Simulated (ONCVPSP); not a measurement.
**Building the ONCV potential for In (Z = 49) (LDA (Perdew-Zunger), scalar-relativistic).**

ONCVPSP 4.0.1 was run on this input:

```
# ATOM AND REFERENCE CONFIGURATION
# atsym  z   nc   nv     iexc    psfile
  In 49.00    8    3        3      upf
#
#   n    l    f
    1    0    2.00
    2    0    2.00
    2    1    6.00
    3    0    2.00
    3    1    6.00
    3    2   10.00
    4    0    2.00
    4    1    6.00
    4    2   10.00
    5    0    1.00
    5    1    2.00
#
# PSEUDOPOTENTIAL AND OPTIMIZATION
# lmax
    2
#
#   l,   rc,      ep,       ncon, nbas, qcut
    0    1.90    0.00    4    9    3.20
    1    2.65    0.00    3    6    3.60
    2    1.00    0.00    4    9   10.80
#
# LOCAL POTENTIAL
# lloc, lpopt,  rc(5),   dvloc0
    2    5    1.00    0.00
#
# VANDERBILT-KLEINMAN-BYLANDER PROJECTORs
# l, nproj, debl
    0    1    4.00
    1    2    2.90
    2    0    0.50
#
# MODEL CORE CHARGE
# icmod, fcfact, rcfact
    0    0.00    0.00
#
# LOG DERIVATIVE ANALYSIS
# epsh1, epsh2, depsh
   -2.00    5.00    0.02
#
# OUTPUT GRID
# rlmax, drl
    6.00    0.01
#
# TEST CONFIGURATIONS
# ncnf
    4
# nvcnf
#   n    l    f
    3
    4    2   10.00
    5    0    2.00
    5    1    1.00
#
    3
    4    2   10.00
    5    0    2.00
    5    1    0.00
#
    3
    4    2   10.00
    5    0    1.00
    5    1    0.00
#
    3
    4    2   10.00
    5    0    0.00
    5    1    0.00
#
```

Command:

```bash
oncvpsp.x < In.dat > In.out
```

Resulting log (shortened: citation, most of the input echo, consistency checks and plot data are left out):

```
ONCVPSP  (Optimized Norm-Conservinng Vanderbilt PSeudopotential)
scalar-relativistic version 4.0.1

#   n    l    f        energy (Ha)
    1    0    2.00    -1.0187952E+03
    2    0    2.00    -1.5262751E+02
    2    1    6.00    -1.3708317E+02
    3    0    2.00    -2.8992080E+01
    3    1    6.00    -2.3901347E+01
    3    2   10.00    -1.5973395E+01
    4    0    2.00    -4.4512502E+00
    4    1    6.00    -2.9291574E+00
    4    2   10.00    -7.4643421E-01
    5    0    1.00    -3.4849947E-01
    5    1    2.00    -1.2478750E-01

Reference configufation results
  iterations    25
  all-electron total energy (Ha)   -5.87622766D+03

Begin loop to  construct optimized pseudo wave functions
and semi-local pseudopoentials for all angular momenta

Calculating optimized projector #   1

 for l=   0

    Fraction of norm inside rc  0.251003
    Optimizing pswf for qcut=   3.21 a_B^-1,  ecut=   5.15 Ha
    Residual kinetic energy error=  1.33D-03 Ha

    Energy error per electron        Cutoff
         Ha          eV             Ha
         0.01000     0.27211        3.57
         0.00100     0.02721        5.58
         0.00010     0.00272       17.76
         0.00001     0.00027       45.15

   Wellstate for l =  1  n =  8
     eigenvalue =   2.7752
     asymptotic potential =   3.2752
     half-point radius =  5.0150

Calculating optimized projector #   1

 for l=   1

    Fraction of norm inside rc  0.308943
    Optimizing pswf for qcut=   3.60 a_B^-1,  ecut=   6.48 Ha
    Residual kinetic energy error=  2.39D-05 Ha

    Energy error per electron        Cutoff
         Ha          eV             Ha
         0.01000     0.27211        1.05
         0.00100     0.02721        3.84
         0.00010     0.00272        5.52
         0.00001     0.00027        9.92

Calculating optimized projector #   2

 for l=   1

    Fraction of norm inside rc  0.147758
    Optimizing pswf for qcut=   3.60 a_B^-1,  ecut=   6.48 Ha
    Residual kinetic energy error=  5.58D-03 Ha

    Energy error per electron        Cutoff
         Ha          eV             Ha
         0.01000     0.27211        6.12
         0.00100     0.02721       10.38
         0.00010     0.00272       21.78
         0.00001     0.00027       34.79

Calculating optimized projector #   1

 for l=   2

    Fraction of norm inside rc  0.414568
    Optimizing pswf for qcut=  10.80 a_B^-1,  ecut=  58.29 Ha
    Residual kinetic energy error=  2.11D-05 Ha

    Energy error per electron        Cutoff
         Ha          eV             Ha
         0.01000     0.27211       33.65
         0.00100     0.02721       43.63
         0.00010     0.00272       52.33
         0.00001     0.00027       75.60

Construct Vanderbilt / Kleinmman-Bylander projectors

B matrix Hermiticity error, ll=   1
   1   2    9.0670E-05

  Orthonormal projector coefficients  6.7841E+00  6.1729E-01

Pseudoatom total energy  -56.310818

Diagnostic tests using Vanderbilt-Kleinman-Bylander pseudopotentials
  1 or more projectors used as specified by nproj input data

   l    rcore       rmatch      e in        delta e   norm test  slope test

   0   1.9057977   1.9636619  -0.3484995  -0.0000007   1.0000012   0.9999862

   1   2.6641810   2.7450713  -0.1247875   0.0000063   1.0000149   1.0442179
   1   2.6641810   2.7450713   2.7752125   0.0001507   1.0001017   1.0001017

   2   1.0048306   1.0353395  -0.7464342   0.0000178   1.0000094   1.0000046

 Testing for bound ghosts
   n   l    E NL Schr. Eq   E Basis Diag.   E Cutoff

       0                       -7.867787     71.59  WARNING - GHOST(-)
   1   0       -0.348500       -0.341106     71.59

   2   1       -0.124781       -0.120337     21.53

 Testing for highly-localized positive-energy ghosts
       l    <radius>/rc     E Basis Diag.   E Cutoff

       1        0.430907        0.574149     21.53  WARNING - GHOST(+)

Test configuration 0

   n   l     f        eae           eps        diff
   1   0  2.0000-1018.79521950
   2   0  2.0000 -152.62751096
   2   1  6.0000 -137.08317075
   3   0  2.0000  -28.99208003
   3   1  6.0000  -23.90134660
   3   2 10.0000  -15.97339508
   4   0  2.0000   -4.45125016
   4   1  6.0000   -2.92915743
   4   2 10.0000   -0.74643421   -0.74641638    1.78D-05
   5   0  1.0000   -0.34849947   -0.34850016   -6.82D-07
   5   1  2.0000   -0.12478750   -0.12478122    6.28D-06

    Total energies and differences
      AE_ref= -5.87622766D+03  AE_tst= -5.87622766D+03  dif=  0.00D+00
      PS_ref= -5.63108178D+01  PS_tst= -5.63108178D+01  dif= -1.42D-14
      PSP excitation error=  1.42D-14

Test configuration 1

   n   l     f        eae           eps        diff
   1   0  2.0000-1018.73400488
   2   0  2.0000 -152.56766628
   2   1  6.0000 -137.02337375
   3   0  2.0000  -28.93145366
   3   1  6.0000  -23.84075009
   3   2 10.0000  -15.91294082
   4   0  2.0000   -4.39013242
   4   1  6.0000   -2.86812653
   4   2 10.0000   -0.68762377   -0.68831316   -6.89D-04
   5   0  2.0000   -0.31187459   -0.31204009   -1.65D-04
   5   1  1.0000   -0.09933377   -0.09936985   -3.61D-05

    Total energies and differences
      AE_ref= -5.87622766D+03  AE_tst= -5.87644588D+03  dif= -2.18D-01
      PS_ref= -5.63108178D+01  PS_tst= -5.65291256D+01  dif= -2.18D-01
      PSP excitation error=  9.10D-05

Test configuration 2

   n   l     f        eae           eps        diff
   1   0  2.0000-1019.01354268
   2   0  2.0000 -152.84560382
   2   1  6.0000 -137.30151117
   3   0  2.0000  -29.20926530
   3   1  6.0000  -24.11857741
   3   2 10.0000  -16.19068006
   4   0  2.0000   -4.66806934
   4   1  6.0000   -3.14616849
   4   2 10.0000   -0.96475373   -0.96420175    5.52D-04
   5   0  2.0000   -0.56255702   -0.56270750   -1.50D-04

    Total energies and differences
      AE_ref= -5.87622766D+03  AE_tst= -5.87624028D+03  dif= -1.26D-02
      PS_ref= -5.63108178D+01  PS_tst= -5.63234345D+01  dif= -1.26D-02
      PSP excitation error= -6.84D-06

Test configuration 3

   n   l     f        eae           eps        diff
   1   0  2.0000-1019.40910127
   2   0  2.0000 -153.23644526
   2   1  6.0000 -137.69264649
   3   0  2.0000  -29.60060977
   3   1  6.0000  -24.50990945
   3   2 10.0000  -16.58170654
   4   0  2.0000   -5.05926656
   4   1  6.0000   -3.53717260
   4   2 10.0000   -1.35073203   -1.34730346    3.43D-03
   5   0  1.0000   -0.88666520   -0.88658619    7.90D-05

    Total energies and differences
      AE_ref= -5.87622766D+03  AE_tst= -5.87551776D+03  dif=  7.10D-01
      PS_ref= -5.63108178D+01  PS_tst= -5.56007506D+01  dif=  7.10D-01
      PSP excitation error= -1.68D-04

Test configuration 4

psatom: WARNING lschvkbb convergence error n,l,iter=   2   1  39
ea(ii),et,emin,emax -6.579468E-01 -6.757403E-01 -6.757403E-01 -6.757403E-01
run_config: WARNING for fully non-local PS atom, stg. 1
 WARNING no output for configuration 5
```

Note: ghosts flagged at negative energy: s at -214.1 eV; GHOST(+) flagged for p at 15.6 eV. A true bound ghost makes a file unfit for plane-wave use.

The run took about 2.1 s on one core of a shared server CPU.
